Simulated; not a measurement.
The numbers below are computed, except where a source is named.
All-electron atom: Hg III in [Xe] 4f14 5d10. Level of theory: scalar-relativistic Kohn-Sham, LDA (Slater exchange, VWN5 correlation), spin-polarised, spherical densities, finite nucleus; Fermi nuclear charge, rms radius 5.4648 fm (a radial shooting solver on a logarithmic mesh with Libxc functionals).

Unscreened Slater integrals over Kohn-Sham orbitals (eV). They are taken over the spin-up orbitals. Empty in this configuration: 6s.

F0(5d,5d): 17.073
F2(5d,5d): 8.8093
F4(5d,5d): 5.8227
F0(5d,5p): 19.522
F2(5d,5p): 9.6046
G1(5d,5p): 11.547
G3(5d,5p): 7.1387
F0(5d,4f): 22.228
F2(5d,4f): 5.1168
F4(5d,4f): 2.3658
G1(5d,4f): 1.5890
G3(5d,4f): 1.5294
G5(5d,4f): 1.2331
F0(5d,5s): 20.317
G2(5d,5s): 7.5276
F0(5d,6s): 12.194
G2(5d,6s): 2.9388
F0(5p,5p): 23.575
F2(5p,5p): 12.682
F0(5p,4f): 29.122
F2(5p,4f): 8.9941
G2(5p,4f): 3.3064
G4(5p,4f): 2.8319
F0(5p,5s): 25.129
G1(5p,5s): 16.714
F0(5p,6s): 12.841
G1(5p,6s): 0.98368
F0(4f,4f): 51.526
F2(4f,4f): 25.699
F4(4f,4f): 16.389
F6(4f,4f): 11.870
F0(4f,5s): 32.662
G3(4f,5s): 4.3546
F0(4f,6s): 13.624
G3(4f,6s): 0.37662
F0(5s,5s): 27.136
F0(5s,6s): 13.035
G0(5s,6s): 0.54438
F0(6s,6s): 10.405

The run behind this needed 10 s (wall time) on one thread (processor not recorded).
